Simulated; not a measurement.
Program: an electronic-structure code. Geometries: PBE0-D4/def2-TZVP. ΔE: electronic, gas phase. CCSD(T)/CBS is the MP2 limit (def2-TZVPP, def2-QZVPP) plus CCSD(T) − MP2 in def2-TZVPP, frozen cores. DFT in def2-TZVPP. B3LYP here is the variant with VWN-RPA as its local correlation; programs differ in this. def2 core potentials past Kr. For W outer-core shells are correlated without core-valence functions, which leaves a few kJ/mol of doubt a bond. One conformer a species, not always the lowest.

`[O]=[W]([F])(=[S])[Cl]` + `CCCF` → `[O]=[W]([F])([F])=[S]` + `CCCCl`  (formal exchange of groups at a W–Cl bond)

```json
{"level": "PBE-D4", "ΔE (kJ/mol)": "-17.5", "difference from CCSD(T)/CBS": "-4.7"}
{"level": "revPBE-D4", "ΔE (kJ/mol)": "-21.2", "difference from CCSD(T)/CBS": "-8.4"}
{"level": "BLYP-D4", "ΔE (kJ/mol)": "-18.3", "difference from CCSD(T)/CBS": "-5.5"}
{"level": "B97M-V", "ΔE (kJ/mol)": "-15.8", "difference from CCSD(T)/CBS": "-3.0"}
{"level": "r2SCAN0-D4", "ΔE (kJ/mol)": "-13.2", "difference from CCSD(T)/CBS": "-0.4"}
{"level": "BLYP", "ΔE (kJ/mol)": "-17.1", "difference from CCSD(T)/CBS": "-4.3"}
{"level": "B3LYP", "ΔE (kJ/mol)": "-13.8", "difference from CCSD(T)/CBS": "-1.0"}
{"level": "r2SCANh", "ΔE (kJ/mol)": "-15.0", "difference from CCSD(T)/CBS": "-2.2"}
{"level": "CAM-B3LYP", "ΔE (kJ/mol)": "-16.8", "difference from CCSD(T)/CBS": "-4.0"}
{"level": "RPA@PBE/def2-TZVPP", "ΔE (kJ/mol)": "-11.6", "difference from CCSD(T)/CBS": "1.2"}
{"level": "HF/def2-SVP", "ΔE (kJ/mol)": "3.2", "difference from CCSD(T)/CBS": "16.0"}
{"level": "MP2/def2-SVP", "ΔE (kJ/mol)": "-0.5", "difference from CCSD(T)/CBS": "12.3"}
{"level": "CCSD(T)/def2-SVP", "ΔE (kJ/mol)": "-6.0", "difference from CCSD(T)/CBS": "6.8"}
{"level": "MP2/def2-TZVPP", "ΔE (kJ/mol)": "-3.1", "difference from CCSD(T)/CBS": "9.7"}
{"level": "SCS-MP2/def2-TZVPP", "ΔE (kJ/mol)": "-5.9", "difference from CCSD(T)/CBS": "6.9"}
{"level": "MP2/def2-QZVPP", "ΔE (kJ/mol)": "-4.3", "difference from CCSD(T)/CBS": "8.5"}
{"level": "CCSD(T)/CBS", "ΔE (kJ/mol)": "-12.8", "difference from CCSD(T)/CBS": "0"}
```

Largest T1 diagnostic among the species: 0.023, so the coupled-cluster value is less sure than usual.

From BLYP to BHLYP (50 % exact exchange), in def2-TZVPP and without D4, ΔE moves by +6.4 kJ/mol. Leaving LDA and LC-ωPBE aside and taking each functional with its dispersion term where it has one, the values, not all of them listed here, spread over 12.7 kJ/mol, from revPBE-D4 to PBE-QIDH. At CCSD(T), def2-SVP lies +6.8 kJ/mol from the extrapolated value and def2-TZVPP +1.7 kJ/mol.

CCSD(T)/CBS has its own doubt, a few kJ/mol and more with outer-core shells, so smaller differences from it don't rank the levels.

Wall times of runs on species here (5 to 11 atoms): BLYP-D4/def2-TZVPP single point (4 runs), 1.3 to 3 s each; PBE-D4/def2-TZVPP single point (4 runs), 1.4 to 3.8 s each; PBE0-D4/def2-TZVPP single point (4 runs), 1.6 to 4.2 s each; B97M-V/def2-TZVPP single point (4 runs), 4 to 14 s each; PBE0-D4/def2-TZVP relaxation (4 runs), 10 to 25 s each; CCSD(T)/def2-TZVPP single point (4 runs), 28 s to 7.6 min each. They ran on 2 to 4 threads of various Arm Neoverse and Intel Xeon processors. The hosts were shared, so the times are rough. The program was a development build.
